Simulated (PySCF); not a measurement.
# Polarisability and C₆ of Md⁶⁷⁺ (mendelevium, charge +67)

[Ar] 3d10 4s2 4p4, high-spin 3P determinant. All numbers are calculated (PySCF 2.14, the spin-free X2C one-electron Hamiltonian (Gaussian nucleus), in an even-tempered Gaussian basis (17 s from 11 bohr⁻², ratio 2.5; 14 p from 14 bohr⁻², ratio 2.5; 7 d from 26 bohr⁻², ratio 2.5; 4 f from 71 bohr⁻², ratio 2.7; 4 g from 110 bohr⁻², ratio 2.7)). Coupled (time-dependent) response in atomic units; α is the mean over directions.

| method | mean α (bohr³) | α xx, yy, zz | C₆ (like pair) | S(−4) |
| --- | --- | --- | --- | --- |
| UHF | 0.006610 | 0.006974, 0.005883, 0.006974 | 0.0008194 | 1.421e-05 |
| PBE0 | 0.006591 | 0.006937, 0.005898, 0.006937 | 0.0008149 | 1.419e-05 |

S(−4) is the Cauchy moment in α(ω) = α(0) + S(−4) ω² + …

Spin-orbit coupling is absent.

α(iu) at PBE0:

```json
{"u (hartree)": "0", "α(iu) (bohr³)": "0.006590"}
{"u (hartree)": "3.00", "α(iu) (bohr³)": "0.006465"}
{"u (hartree)": "6.00", "α(iu) (bohr³)": "0.006121"}
{"u (hartree)": "12.0", "α(iu) (bohr³)": "0.005075"}
{"u (hartree)": "18.0", "α(iu) (bohr³)": "0.004008"}
{"u (hartree)": "24.0", "α(iu) (bohr³)": "0.003161"}
{"u (hartree)": "30.0", "α(iu) (bohr³)": "0.002543"}
{"u (hartree)": "45.0", "α(iu) (bohr³)": "0.001648"}
{"u (hartree)": "60.0", "α(iu) (bohr³)": "0.001211"}
{"u (hartree)": "90.0", "α(iu) (bohr³)": "0.0008019"}
{"u (hartree)": "150", "α(iu) (bohr³)": "0.0004791"}
```

A single London oscillator, α(iu) = α/(1 + u²/ω²), gives C₆ = (3/4) ω α². Matching the computed C₆ needs ω = 4 × 0.0008149 / (3 × 0.006591²) = 25.0 hartree.

For an ion, C₆ is the dispersion term alone; charge-induced terms of lower order in 1/R come first.

The components differ because the open shell of this determinant is not spherical; for a pure term their mean is the scalar polarisability.

Spin-orbit coupling is strong in this species (close to jj coupling), so the high-spin LS determinant is a model state, not a physical level.
